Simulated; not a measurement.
Reactions of CH6S3Si (`[SiH3]CSSS`).

Calculated with an electronic-structure code (gas phase, PBE0-D4/def2-TZVP geometries, no zero-point term in ΔE). CCSD(T)/CBS is the MP2 limit (def2-TZVPP, def2-QZVPP) plus CCSD(T) − MP2 in def2-TZVPP, frozen cores. This one scheme is used for every species. DFT in def2-TZVPP. B3LYP here is the variant with VWN-RPA as its local correlation; programs differ in this. Elements past krypton have def2 core potentials. For Ga, I, Sc outer-core shells are correlated without core-valence functions, which leaves a few kJ/mol of doubt a bond. Scalar relativity is left out up to krypton. One conformer a species, not always the lowest.

| reaction | B3LYP-D4 (kJ/mol) | PBE-D4 (kJ/mol) | CCSD/CBS(def2) (kJ/mol) | r2SCAN-D4 (kJ/mol) | CCSD(T)/CBS(def2) (kJ/mol) |
| --- | --- | --- | --- | --- | --- |
| `[SiH3]CSSS` + `B[SiH2]O` → `B[SiH2]OC[SiH3]` + `SSS` | 64 | 71 | 68 | 70 | 72 |
| `[SiH3]CSSS` + `[OH][Sc]([F])[Cl]` → `[F][Sc]([Cl])[O][SiH3]` + `CSSS` | -116 | -101 | -121 | -115 | -117 |
| `[SiH3]CSSS` + `[BH2][AlH][OH]` → `[BH2][AlH][O][SiH3]` + `CSSS` | -117 | -99 | -119 | -115 | -113 |
| `[SiH3]CSSS` + `C[O][Al]([OH])[F]` → `C[O][Al]([F])[O][SiH3]` + `CSSS` | -116 | -98 | -119 | -114 | -113 |
| `[SiH3]CSSS` + HI → `[SiH3]CI` + `SSS` | 10 | 12 | 1 | 10 | 3 |
| `[SiH3]CSSS` + `NCN` → `NCN[SiH3]` + `CSSS` | -54 | -45 | -54 | -53 | -51 |
| `[SiH3]CSSS` + `CO[SiH2]F` → `CO[SiH](F)[SiH3]` + `CSSS` | -2 | -11 | 2 | -5 | 3 |
| `[SiH3]CSSS` + `N=[C](O)[GaH2]` → `O/[C]([GaH2])=N/[SiH3]` + `CSSS` | -69 | -67 | -69 | -75 | -69 |

Largest T1 diagnostic: 0.016, for `[OH][Sc]([F])[Cl]`.

Wall-clock times of runs on species here (2 to 14 atoms): PBE-D4/def2-TZVPP single point (19 runs), 0.4 to 3.8 s each on 2 to 4 threads, plus one NVIDIA H100 GPU for one of the runs; PBE0-D4/def2-TZVP vibrational analysis (14 runs), 3.6 s to 4 min each on 2 to 4 threads, plus one NVIDIA H100 GPU for one of the runs. They ran on various AMD EPYC, Arm Neoverse and Intel Xeon processors (where recorded). Some hosts and some GPUs were shared, so the times are rough. The program was a development build.
